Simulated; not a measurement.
Cost and result up the ladder for nido-7,8,9-C3B8H12 (C3H12B8) (23 atoms). The state is a singlet with charge 0. Geometry: PBE-D4/def2-SVP.

```xyz
23

C     0.813   -0.435    1.296
C    -1.441    0.504    0.445
B     0.758    0.754   -1.176
B    -0.305    1.659   -0.060
B     1.244    1.013    0.525
B     0.098   -0.928   -1.286
C    -0.235    0.668    1.360
B     1.501   -0.554   -0.246
B    -1.382   -1.004   -0.252
B     0.226   -1.675    0.355
B    -0.989    0.484   -1.186
H     1.406   -0.628    2.200
H    -2.389    0.954    0.768
H     1.329    1.293   -2.093
H    -0.562    2.834   -0.010
H     2.093    1.728    0.991
H     0.216   -1.568   -2.303
H    -0.389    1.171    2.325
H     2.611   -1.008   -0.368
H    -2.369   -1.605   -0.607
H     0.562   -2.827    0.499
H    -1.784    0.824   -2.027
H    -1.011   -1.656    0.850
```

The program on 4 threads of Intel Xeon 6975P-C on a shared host. Times are rough, and most runs start from the orbitals of an earlier one. ωB97X-V/def2-TZVP serves as the yardstick here, not as an exact answer. Differences are given only for rows in sets of like size (and for xTB, whose basis is part of the method), since another set adds its own error. Binding counts from free atoms at the same level (C triplet, B doublet, H doublet; other spins of the atoms weren't run), without zero-point energy or a counterpoise term.

Correlated methods freeze 11 core orbitals. The rows differ in basis, and correlated rows in double-zeta sets carry the largest basis error.

Correlated methods converge slowly with the basis, most of all in double-zeta sets.

| level | functions | binding energy per atom (eV) | difference from ωB97X-V/def2-TZVP (eV) |
| --- | --- | --- | --- |
| MP2/def2-SVP | 214 | 4.36 | – |
| PBE0-D4/def2-SVP | 214 | 4.56 | – |
| BHLYP-D4/def2-TZVP | 413 | 4.26 | -0.13 |
| ωB97X-V/def2-TZVP | 413 | 4.39 | 0.00 |
| PBE-D4/def2-SVP | 214 | 4.58 | – |
| PBE0-D4/def2-TZVP (with forces) | 413 | 4.48 | 0.09 |
| PBE-D4/def2-TZVP | 413 | 4.52 | 0.13 |
| r2SCAN-D4/def2-TZVP | 413 | 4.46 | 0.06 |
| HF/STO-3G | 67 | 4.53 | – |

Task: Estimate how long each takes.

Result: HF/STO-3G 0.5 s; PBE-D4/def2-SVP 2.1 s; MP2/def2-SVP 2.9 s; PBE0-D4/def2-SVP 3.1 s; PBE-D4/def2-TZVP 5.5 s; r2SCAN-D4/def2-TZVP 9 s; BHLYP-D4/def2-TZVP 9 s; PBE0-D4/def2-TZVP (with forces) 14 s; ωB97X-V/def2-TZVP 17 s. On shared hardware such times vary by a factor of up to 3.
